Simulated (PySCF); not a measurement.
Isomers of C6H14Ge.

All values: PBE0/pcSseg-1 (PySCF) at PBE0-D3(BJ)/def2-SVP geometries, gas phase, one conformer each. The calculation is non-relativistic, for germanium too.

Task: Rank by HOMO–LUMO gap, highest first.
A. `[CH2:1]=[C:2]([CH3:3])[C@@H:4]([CH3:5])[CH2:6][GeH3:7]` with C1–C2–C4–C5 120°, C2–C4–C6–Ge7 52°
B. `[CH3:1][CH:2]([CH3:3])[GeH:4]1[CH2:5][CH2:6][CH2:7]1` with C1–C2–Ge4–C5 164°, C2–Ge4–C5–C6 -131°, Ge4–C5–C6–C7 20°, C5–C6–C7–Ge4 -20°, C2–Ge4–C7–C6 133°
C. `[CH3:1][GeH:2]1[CH2:3][CH2:4][CH2:5][CH2:6][CH2:7]1` with C1–Ge2–C3–C4 -74°, Ge2–C3–C4–C5 -56°, C3–C4–C5–C6 67°, C4–C5–C6–C7 -67°

Result: C (8.55 eV), B (8.23 eV), A (7.58 eV).

Task: Rank by the lowest IAO charge on any atom, lowest value first.
A. `[CH3:1][CH:2]([CH3:3])[GeH:4]1[CH2:5][CH2:6][CH2:7]1` with C1–C2–Ge4–C5 164°, C2–Ge4–C5–C6 -131°, Ge4–C5–C6–C7 20°, C5–C6–C7–Ge4 -20°, C2–Ge4–C7–C6 133°
B. `[CH2:1]=[C:2]([CH3:3])[C@@H:4]([CH3:5])[CH2:6][GeH3:7]` with C1–C2–C4–C5 120°, C2–C4–C6–Ge7 52°
C. `[CH3:1][Ge:2]1([CH3:3])[CH2:4][CH2:5][CH2:6][CH2:7]1` with C1–Ge2–C4–C5 -131°, Ge2–C4–C5–C6 38°, C4–C5–C6–C7 -52°, C5–C6–C7–Ge2 37°

Result: C (-0.680 e), A (-0.508 e), B (-0.490 e).

Task: Rank by the highest Hirshfeld charge on any atom, lowest value first.
A. `[CH3:1][CH2:2][C@H:3]1[CH2:4][CH2:5][CH2:6][GeH2:7]1` with C1–C2–C3–C4 176°, C2–C3–C4–C5 165°, C3–C4–C5–C6 -53°, C4–C5–C6–Ge7 37°, C5–C6–Ge7–C3 -13°
B. `[CH3:1][Ge:2]1([CH3:3])[CH2:4][CH2:5][CH2:6][CH2:7]1` with C1–Ge2–C4–C5 -131°, Ge2–C4–C5–C6 38°, C4–C5–C6–C7 -52°, C5–C6–C7–Ge2 37°
C. `[CH2:1]=[C:2]([CH3:3])[C@@H:4]([CH3:5])[CH2:6][GeH3:7]` with C1–C2–C4–C5 120°, C2–C4–C6–Ge7 52°
D. `[CH3:1][GeH:2]1[CH2:3][CH2:4][CH2:5][CH2:6][CH2:7]1` with C1–Ge2–C3–C4 -74°, Ge2–C3–C4–C5 -56°, C3–C4–C5–C6 67°, C4–C5–C6–C7 -67°

Result: C (+0.288 e), A (+0.323 e), D (+0.370 e), B (+0.415 e).

All values together:

| SMILES | μ (D) | HOMO (eV) | LUMO (eV) | lowest IAO charge (e) | highest IAO charge (e) | lowest Hirshfeld charge (e) | highest Hirshfeld charge (e) |
| --- | --- | --- | --- | --- | --- | --- | --- |
| C=C(C)[C@@H](C)[CH2][GeH3] | 1.04 | -7.17 | 0.40 | -0.490 (C) | +0.458 (Ge) | -0.145 (C) | +0.288 (Ge) |
| C[CH](C)[GeH]1[CH2]C[CH2]1 | 0.68 | -7.27 | 0.95 | -0.508 (C) | +0.740 (Ge) | -0.160 (C) | +0.363 (Ge) |
| [CH3][GeH]1[CH2]CCC[CH2]1 | 0.51 | -7.40 | 1.15 | -0.677 (C) | +0.784 (Ge) | -0.208 (C) | +0.370 (Ge) |
| CC[C@H]1CC[CH2][GeH2]1 | 0.63 | -7.52 | 1.13 | -0.498 (C) | +0.573 (Ge) | -0.152 (C) | +0.323 (Ge) |
| [CH3][Ge]1([CH3])[CH2]CC[CH2]1 | 0.22 | -7.45 | 1.16 | -0.680 (C) | +0.937 (Ge) | -0.210 (C) | +0.415 (Ge) |

Conformers: `[CH2:1]=[C:2]([CH3:3])[C@@H:4]([CH3:5])[CH2:6][GeH3:7]` with C1–C2–C4–C5 120°, C2–C4–C6–Ge7 52°; `[CH3:1][CH:2]([CH3:3])[GeH:4]1[CH2:5][CH2:6][CH2:7]1` with C1–C2–Ge4–C5 164°, C2–Ge4–C5–C6 -131°, Ge4–C5–C6–C7 20°, C5–C6–C7–Ge4 -20°, C2–Ge4–C7–C6 133°; `[CH3:1][GeH:2]1[CH2:3][CH2:4][CH2:5][CH2:6][CH2:7]1` with C1–Ge2–C3–C4 -74°, Ge2–C3–C4–C5 -56°, C3–C4–C5–C6 67°, C4–C5–C6–C7 -67°; `[CH3:1][CH2:2][C@H:3]1[CH2:4][CH2:5][CH2:6][GeH2:7]1` with C1–C2–C3–C4 176°, C2–C3–C4–C5 165°, C3–C4–C5–C6 -53°, C4–C5–C6–Ge7 37°, C5–C6–Ge7–C3 -13°; `[CH3:1][Ge:2]1([CH3:3])[CH2:4][CH2:5][CH2:6][CH2:7]1` with C1–Ge2–C4–C5 -131°, Ge2–C4–C5–C6 38°, C4–C5–C6–C7 -52°, C5–C6–C7–Ge2 37°.

Timing: 5 timed runs behind this (PBE0/pcSseg-1 NMR shielding; inputs of 21 atoms) needed 54 to 97 s of wall time each (median 78 s), on one thread of Arm Neoverse N1 or Intel Xeon at 2.7 GHz (where recorded). Some hosts were shared with other jobs, which can slow a run.
